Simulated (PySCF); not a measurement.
# Calculated NMR data

One computed conformer, fast rotation and ring inversion assumed for equivalent nuclei, no relativistic terms, no solvent model. GFN2-xTB structure; shieldings: GIAO PBE0/pcSseg-1; PySCF 2.14.

References, each an isolated molecule treated in the same way: 1H, 13C against TMS. Splittings of carbon signals by F and P are missing where no couplings were computed. Where no couplings were computed, multiplicities follow the n + 1 count of equivalent neighbours, and m marks all less simple cases (inequivalent or close neighbours, rings, F or P nearby). Shifts are as computed. Against solution values, carbons near 30 ppm lie about +3 ppm off and those near 130 ppm about +5 ppm. Of 1211 compounds with measured shifts, 218 miss one by over three times the rms of a fit or turn the order of signals round; such compounds aren't used in these exercises.

**1.** SMILES Cc1cccc([SiH3])p1, C₆H₉PSi. 1H NMR (600 MHz, computed): δ 8.28 (m, 1H), 8.04 (m, 1H), 7.73 (m, 1H), 4.76 (m, 3H), 2.93 (m, 3H). 13C{1H} NMR (computed): δ 181.7 (C), 171.4 (C), 143.1 (CH), 139.3 (CH), 133.2 (CH), 27.7 (CH3).

**2.** `InChI=1S/C3H9O4P/c1-5-8(4,6-2)7-3/h1-3H3`. 1H NMR (600 MHz, computed): δ 3.93 (m, 9H). 13C{1H} NMR (computed): δ 54.4 (CH3).

**3.** `C=CO[Si]1(F)CCOCC1`, C₆H₁₁FO₂Si. 1H NMR (600 MHz, computed): δ 6.53 (m, 1H), 4.62 (m, 1H), 4.55 (m, 1H), 4.53 (m, 2H), 3.50 (m, 2H), 1.18 (m, 2H), 0.79 (m, 2H). 13C{1H} NMR (computed): δ 154.1, 99.2, 71.9, 19.9.

Run times: 3 timed runs behind this (PBE0/pcSseg-1 NMR shielding; inputs of 17 to 21 atoms) needed 20 to 98 s of wall time each, on one thread of Arm Neoverse N1 or Intel Xeon 6975P-C (where recorded). Some hosts were shared with other jobs, which can slow a run.
